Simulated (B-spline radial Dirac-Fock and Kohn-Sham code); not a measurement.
## Energy-loss ionisation edge N6 of Md

System: neutral mendelevium, [Rn] 5f13 7s2. Model: the first Born approximation with generalised oscillator strengths from a Dirac-Hartree-Slater potential (longitudinal and transverse terms; continuum final states only, so no white lines or fine structure). Program: a radial atomic solver. The edge is taken at 626.5 eV (orbital energy of the model).

Edge shape dσ/dE in barn per eV:

```
E − edge (eV)  80 kV, 20 mrad  200 kV, 10 mrad  300 kV, 10 mrad
            1            3.06             1.83             1.79
            3            2.54             1.51             1.49
            6            2.27             1.33             1.32
           10            2.20             1.26             1.27
           15            2.24             1.26             1.27
           20            2.29             1.27             1.30
           30            2.40             1.33             1.36
           40            2.79             1.57             1.60
           50            3.76             2.16             2.18
           65            7.03             4.16             4.15
           80            13.2             7.93             7.88
          100            24.8             15.1             15.0
          125            38.5             23.5             23.4
          150            44.7             27.3             27.3
          200            43.1             26.4             26.6
          250            36.9             22.6             23.0
          300            31.0             19.1             19.6
```

For the first setting the maximum lies 150 eV above the edge, a delayed edge: the centrifugal barrier keeps slow electrons of high angular momentum away from the core. The intensity 300 eV above the edge is 69 % of the maximum.

Values without a named source are computed, but for edge energies of neutral atoms, which are taken from tables.
